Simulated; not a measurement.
Values are calculated unless marked as measured or tabulated.
Problem. Coulomb parameter of the 6d shell of the dubnium ion Db3+ in the model configuration [Rn] 5f14 6d1 7s1, as a second difference U = [E(n + 1) + E(n - 1) - 2 E(n)] / (1)^2 with all orbitals relaxed. "Bare": the charge of the atom changes with n. "Screened": the 7s shell takes up the change at fixed total charge, which measures U(6d,6d) + U(7s,7s) - 2 U(6d,7s). Code: a radial shooting solver on a logarithmic mesh with Libxc functionals. Model: Dirac Kohn-Sham, PBE, spin-unpolarised, spherical densities, finite nucleus; open shells are shared between the two j in proportion to 2j + 1; Fermi nuclear charge, rms radius 5.96 fm (estimated from 0.836 A^(1/3) + 0.57 fm). Estimate both.

Solution. U(bare) = 10.453 eV, U(screened by 7s) = 0.386 eV.

Time and hardware: 5 timed runs behind this took 0.2 to 0.23 s of wall time each (median 0.21 s), on one thread of Intel Xeon Platinum 8375C. The hosts were shared with other jobs, which can slow a run.
